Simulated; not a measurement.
Species: the fermium ion Fm49+. Configuration: [Kr] 4d10 4f5 (the NIST ground configuration).

Method: non-relativistic Kohn-Sham, LDA (Slater exchange, Perdew-Wang correlation), spin-unpolarised, spherical densities, point nucleus; relativity is left out, which matters for an element this heavy; computed with a radial shooting solver on a logarithmic mesh with Libxc functionals.

Energy parts (hartree):
| part | energy |
|---|---|
| total | -29717.8435 |
| kinetic | 29712.8205 |
| electron-nucleus | -66052.8628 |
| Hartree | 7016.2092 |
| exchange-correlation | -394.0103 |

Orbitals (lengths in bohr, moments of r in powers of bohr; <r^-3> diverges for s and p1/2):
[
 {"orbital": "1s", "occ.": "2", "eigenvalue (hartree)": "-4469.159", "<r^-3>": "-", "<1/r>": "99.40"},
 {"orbital": "2s", "occ.": "2", "eigenvalue (hartree)": "-855.4815", "<r^-3>": "-", "<1/r>": "23.66"},
 {"orbital": "2p", "occ.": "6", "eigenvalue (hartree)": "-832.6920", "<r^-3>": "36510", "<1/r>": "23.72"},
 {"orbital": "3s", "occ.": "2", "eigenvalue (hartree)": "-279.8897", "<r^-3>": "-", "<1/r>": "9.465"},
 {"orbital": "3p", "occ.": "6", "eigenvalue (hartree)": "-268.7290", "<r^-3>": "8555", "<1/r>": "9.433"},
 {"orbital": "3d", "occ.": "10", "eigenvalue (hartree)": "-247.9296", "<r^-3>": "1567", "<1/r>": "9.377"},
 {"orbital": "4s", "occ.": "2", "eigenvalue (hartree)": "-124.1145", "<r^-3>": "-", "<1/r>": "4.621"},
 {"orbital": "4p", "occ.": "6", "eigenvalue (hartree)": "-118.8303", "<r^-3>": "2643", "<1/r>": "4.569"},
 {"orbital": "4d", "occ.": "10", "eigenvalue (hartree)": "-109.1345", "<r^-3>": "464.0", "<1/r>": "4.466"},
 {"orbital": "4f", "occ.": "5", "eigenvalue (hartree)": "-96.37170", "<r^-3>": "131.7", "<1/r>": "4.302"}
]

The highest occupied level is 4f at -2622.4 eV. For comparison, the ionisation energy in NIST's Atomic Spectra Database is 2590 eV (theoretical). In exact Kohn-Sham theory the highest level is minus the ionisation energy, but local and semilocal functionals leave it too shallow, through self-interaction and a potential that decays too fast; potentials with the right tail come closer. Summed over all electrons, <r^2> = 2.668 bohr^2, which gives a Langevin (diamagnetic) susceptibility term of -2.11 x 10^-6 cm^3/mol. Virial ratio -V/T = 2.00017. The density falls to 0.001 e/bohr^3 at r = 0.87 bohr.

Beside tabulated values, note that spin-unpolarised runs miss the spin-polarisation part of the exchange energy of open shells.

The run behind this took 0.09 s of wall time on one thread (processor not recorded).
